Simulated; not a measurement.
SbH2(tBu) (C₄H₁₁Sb), 16 atoms. Hardware: 4 threads of Arm Neoverse V2 on a shared host.

In the def2 sets Sb takes a core potential; there is no spin–orbit coupling. Correlated methods freeze 8 core orbitals; core or outer-core shells of Sb are correlated, in sets that lack core-valence functions.

Problem. How many basis functions does each of these runs have, and roughly what does it cost? CCSD(T)/def2-SVP, charge 0 singlet, energy, from earlier orbitals; PBE-D4/def2-TZVP, charge 0 singlet, energy and forces, from earlier orbitals; B97M-V/def2-TZVP, charge 0 singlet, energy, from earlier orbitals; PBE-D4/def2-SVP, charge 0 singlet, energy, from earlier orbitals; HSE06-D4/def2-TZVP, charge 0 singlet, energy, from earlier orbitals; PBE0-D4/def2-TZVP, charge 0 singlet, energy, from earlier orbitals; r2SCAN-D4/def2-TZVP, charge 0 singlet, energy, from earlier orbitals; BHLYP-D4/def2-TZVP, charge 0 singlet, energy, from earlier orbitals; r2SCAN-D4/def2-SVP, charge 0 singlet, relaxation, 5 steps; PBE0-D4/def2-SVP, charge 0 singlet, energy, from earlier orbitals; MP2/def2-TZVP, charge 0 singlet, energy, from earlier orbitals; HF/STO-3G, charge 0 singlet, energy.

Solution. Other jobs shared the machine, so times can vary by a factor of up to 3. A dash marks memory too small to be measured apart from the calling script's.

```json
{"run": "HF/STO-3G, charge 0 singlet, energy", "functions": "58", "fitting or Cholesky vectors": "723", "wall time": "0.3 s", "peak host memory (GiB)": "–"}
{"run": "PBE-D4/def2-SVP, charge 0 singlet, energy, from earlier orbitals", "functions": "137", "fitting or Cholesky vectors": "1586", "wall time": "1.4 s", "peak host memory (GiB)": "–"}
{"run": "PBE0-D4/def2-SVP, charge 0 singlet, energy, from earlier orbitals", "functions": "137", "fitting or Cholesky vectors": "1632", "wall time": "2 s", "peak host memory (GiB)": "–"}
{"run": "PBE-D4/def2-TZVP, charge 0 singlet, energy and forces, from earlier orbitals", "functions": "240", "fitting or Cholesky vectors": "1587", "wall time": "3.5 s", "peak host memory (GiB)": "–"}
{"run": "BHLYP-D4/def2-TZVP, charge 0 singlet, energy, from earlier orbitals", "functions": "240", "fitting or Cholesky vectors": "1838", "wall time": "4 s", "peak host memory (GiB)": "0.73"}
{"run": "MP2/def2-TZVP, charge 0 singlet, energy, from earlier orbitals", "functions": "240", "fitting or Cholesky vectors": "1803", "wall time": "4.1 s", "peak host memory (GiB)": "0.7"}
{"run": "HSE06-D4/def2-TZVP, charge 0 singlet, energy, from earlier orbitals", "functions": "240", "fitting or Cholesky vectors": "1645", "wall time": "4.3 s", "peak host memory (GiB)": "0.73"}
{"run": "PBE0-D4/def2-TZVP, charge 0 singlet, energy, from earlier orbitals", "functions": "240", "fitting or Cholesky vectors": "1645", "wall time": "4.8 s", "peak host memory (GiB)": "0.69"}
{"run": "r2SCAN-D4/def2-TZVP, charge 0 singlet, energy, from earlier orbitals", "functions": "240", "fitting or Cholesky vectors": "1587", "wall time": "6 s", "peak host memory (GiB)": "–"}
{"run": "r2SCAN-D4/def2-SVP, charge 0 singlet, relaxation, 5 steps", "functions": "137", "fitting or Cholesky vectors": "1586", "wall time": "11 s", "peak host memory (GiB)": "–"}
{"run": "B97M-V/def2-TZVP, charge 0 singlet, energy, from earlier orbitals", "functions": "240", "fitting or Cholesky vectors": "1587", "wall time": "13 s", "peak host memory (GiB)": "–"}
{"run": "CCSD(T)/def2-SVP, charge 0 singlet, energy, from earlier orbitals", "functions": "137", "fitting or Cholesky vectors": "1491", "wall time": "28 s", "peak host memory (GiB)": "1.2"}
```
